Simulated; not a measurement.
Species: Cr16+. Configuration: [He] 2s2 2p4.

All-electron calculation, scalar-relativistic Kohn-Sham, LDA (Slater exchange, Perdew-Wang correlation), spin-polarised, spherical densities, point nucleus; open shells are filled with parallel spins first. Program: a radial shooting solver on a logarithmic mesh with Libxc functionals.

Energy parts (hartree):
| part | energy |
|---|---|
| total | -883.87583 |
| kinetic | 894.14918 |
| electron-nucleus | -1901.03709 |
| Hartree | 152.17792 |
| exchange-correlation | -29.16584 |

Orbitals (lengths in bohr, moments of r in powers of bohr):
| orbital | occ. | eigenvalue (hartree) | <1/r> |
|---|---|---|---|
| 1s up | 1 | -240.4917 | 23.86 |
| 1s down | 1 | -240.1454 | 23.89 |
| 2s up | 1 | -45.75988 | 5.316 |
| 2s down | 1 | -45.24574 | 5.285 |
| 2p up | 3 | -42.54611 | 5.221 |
| 2p down | 1 | -41.93335 | 5.196 |
| 3s up | 0 | -17.74262 | 2.141 |
| 3s down | 0 | -17.62565 | 2.128 |
| 3p up | 0 | -16.75657 | 2.091 |
| 3p down | 0 | -16.62358 | 2.078 |

The highest occupied level is 2p down at -1141.1 eV. Summed over all electrons, <r^2> = 0.4846 bohr^2, which gives a Langevin (diamagnetic) susceptibility term of -0.384 x 10^-6 cm^3/mol. Spin moment in Bohr magnetons: 2.

Cost: the calculation behind this took 0.07 s of wall time on one thread (processor not recorded).
